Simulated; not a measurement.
Input (PBE0/STO-3G):

Input:
```yaml
crystal:
  periodic: [false, false, false]
  atoms:
    - {symbol: Cu, position_ang: [-0.00000000, -0.00000000, -1.68966090]}
    - {symbol: I, position_ang: [0.00000000, 0.00000000, 0.92453144]}
basis:
  gaussian:
    orbitals: STO-3G
hamiltonian:
  xc: {name: PBE0}
total_charge: -1
magnetization: {spin_polarized: true, initial_magnetization: 1}
```

End of the output:

```
WARN dft: RAYON_NUM_THREADS=1 ignored (pool sized by the plan → 1); use --threads N
Functional definition: PBE0
integrals: 0.01 GiB planned
433 factors; integrals over basis functions are off by at most 4.4e-4 eV
mean field: 0.27 GiB planned
mean field evaluation 1: about -230379.6357 eV, gradient 2.1e1 eV
mean field evaluation 2: about -230322.3512 eV, gradient 6.5e1 eV
mean field evaluation 4: about -230405.9555 eV, gradient 7.4e1 eV
mean field evaluation 8: about -230406.0947 eV, gradient 7.4e1 eV
mean field evaluation 16: about -230588.3947 eV, gradient 5.6e-1 eV
mean field evaluation 32: about -230589.9202 eV, gradient 7.2e-2 eV
mean field evaluation 64: about -230589.8056 eV, gradient 1.3e-2 eV
mean field evaluation 96: about -230589.9194 eV, gradient 2.1e-2 eV
mean field evaluation 128: about -230589.9078 eV, gradient 6.6e-2 eV
mean field evaluation 160: about -230589.9041 eV, gradient 1.4e-1 eV
mean field -230589.92750883 eV, -8474.0235364829 hartree, gradient 6.9e-6 eV, S^2 2.283361; 8 other end points of the search recorded, 0 dependent functions left out
reference -230589.92752387 eV, -8474.0235370355 hartree; 42, 41 occupied and 3, 4 virtual orbitals, 433 factors
Total energy: -230589.92752387 eV, -8474.0235370355 hartree
```

The determinant is spin-contaminated: <S^2> is 2.28 against 0.75 for a pure state.
